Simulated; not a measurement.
Gas-phase electronic energies from the program, PBE0-D4/def2-TZVP geometries. CCSD(T)/CBS is the MP2 limit (def2-TZVPP, def2-QZVPP) plus CCSD(T) − MP2 in def2-TZVPP, frozen cores. Functionals use def2-TZVPP. For Br outer-core shells are correlated without core-valence functions, which leaves a few kJ/mol of doubt a bond. Scalar relativity is left out up to krypton. Each species was taken in one conformer, which may not be the lowest.

Reaction (redistribution): `BBBr` + `COB(Cl)OC` → `BB(Cl)OC` + `COBBr`

```tsv
level	ΔE (kJ/mol)
r2SCAN-D4	-3.1
PBE0-D4	-4.7
ωB97X-V	-3.5
MP2/def2-QZVPP	-5.3
```

Task: What does CCSD(T)/CBS give? (Best estimate.)

Result: the program gave: -3.7 kJ/mol. The listed levels differ from it by 0.6, -1.0, 0.2, -1.6 kJ/mol.

Largest T1 diagnostic among the species: 0.013.

In def2-TZVPP, CCSD(T) changes the Hartree–Fock value by −7.0 kJ/mol (the triples alone add −1.8 kJ/mol) and MP2 changes it by −8.1 kJ/mol. From PBE to PBE0 (25 % exact exchange), in def2-TZVPP and without D4, ΔE moves by +4.7 kJ/mol.

CCSD(T)/CBS has its own doubt, a few kJ/mol and more with outer-core shells, so smaller differences from it don't rank the levels.

Wall times of runs on species here (6 to 12 atoms): PBE0-D4/def2-TZVPP single point (4 runs), 1.4 to 3.8 s each; CCSD(T)/def2-TZVPP single point (4 runs), 24 s to 6 min each. They ran on 2 to 4 threads of Arm Neoverse V1 or Arm Neoverse V2 (where recorded). Some hosts were shared, and the program was a development build.
